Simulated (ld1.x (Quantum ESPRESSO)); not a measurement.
**erbium (Er) PAW: all-electron and pseudo phase curves**

erbium (Er), PAW, made with ld1.x (Quantum ESPRESSO) 7.5 (PBE, fully relativistic). Core [Kr] 4d10, reference 4f12 5s2 5p6 5d0 6s2 6p0. Waves: 5s (bound): rcut 1.60, rcutus 2.00 bohr; 6s (bound): rcut 1.60, rcutus 2.00 bohr; 5p (bound): rcut 2.45, rcutus 2.85 bohr; 6p (bound, empty): rcut 2.45, rcutus 2.85 bohr; 5d (bound, empty): rcut 1.60, rcutus 2.10 bohr; 5d channel at 2.25 Ry: rcut 1.60, rcutus 2.10 bohr; 4f (bound): rcut 1.00, rcutus 1.05 bohr; 4f channel at 0.95 Ry: rcut 1.00, rcutus 1.05 bohr. Local part: all-electron potential smoothed inside 2.30 bohr (lloc = -2). Core correction: a·sin(br)/r model core, default radius (ld1.x builds one for every PAW set, though the input has nlcc=.false.). Augmentation charge: PSQ, radius 0.90 bohr.

Open shells are filled in proportion to 2j + 1 (rel_dist='average').

The phase is arctan(r·u′/u) with u = r·R(r), unwrapped; energies in Ry, scanned from -6 to 5 Ry. A pole is an energy at which the radial function vanishes at the test radius. The pseudo phase is shifted by a multiple of π to meet the all-electron one at the reference energy, and phase errors are pseudo minus all-electron; the curves can meet again beyond the range given. Levels narrower than the energy grid can be missing from the lists of poles.

| channel | radius (bohr) | reference energy (Ry) | poles, all-electron | poles, pseudo | unbroken range about the reference energy with phases within 0.05 rad | phase error 1 Ry above the reference energy (rad) |
| --- | --- | --- | --- | --- | --- | --- |
| s | 3.12 | -0.28 | -3.79, 1.71 | -3.79, 1.71 | below 4.3 | -0.000 |
| p1/2 | 3.12 | -0.10 | -2.17, 2.68 | -2.17, 2.50 | below 3.7 | -0.015 |
| p3/2 | 3.12 | -0.08 | -1.74, 3.04 | -1.74, 2.76 | below 3.5 | -0.029 |
| d3/2 | 3.12 | -0.08 | 0.54 | 0.54 | the whole range | +0.000 |
| d5/2 | 3.12 | -0.06 | 0.60 | 0.60 | the whole range | +0.000 |
| f5/2 | 3.12 | -0.28 | -0.26, 3.16 | -0.26, 3.17 | below 4.8 | +0.000 |
| f7/2 | 3.12 | -0.20 | -0.18, 3.18 | -0.18, 3.20 | below 4.8 | +0.000 |

The ghost test of this file was not conclusive.

Phases in the f7/2 channel:

| E (Ry) | all-electron | pseudo |
| --- | --- | --- |
| -6.00 | 1.447 | 1.447 |
| -5.48 | 1.441 | 1.442 |
| -4.96 | 1.436 | 1.436 |
| -4.44 | 1.429 | 1.429 |
| -3.92 | 1.421 | 1.421 |
| -3.40 | 1.412 | 1.412 |
| -2.88 | 1.401 | 1.401 |
| -2.36 | 1.387 | 1.387 |
| -1.84 | 1.370 | 1.370 |
| -1.32 | 1.346 | 1.346 |
| -0.80 | 1.309 | 1.309 |
| -0.28 | 1.156 | 1.156 |
| 0.24 | -1.922 | -1.922 |
| 0.76 | -2.108 | -2.108 |
| 1.28 | -2.730 | -2.730 |
| 1.80 | -4.080 | -4.079 |
| 2.32 | -4.504 | -4.503 |
| 2.84 | -4.652 | -4.651 |
| 3.36 | -4.740 | -4.737 |
| 3.88 | -4.816 | -4.810 |
| 4.40 | -4.916 | -4.900 |
| 4.92 | -5.142 | -5.077 |

Time and hardware: the calculation behind this needed 4.3 s (wall time) on one thread (processor not recorded).
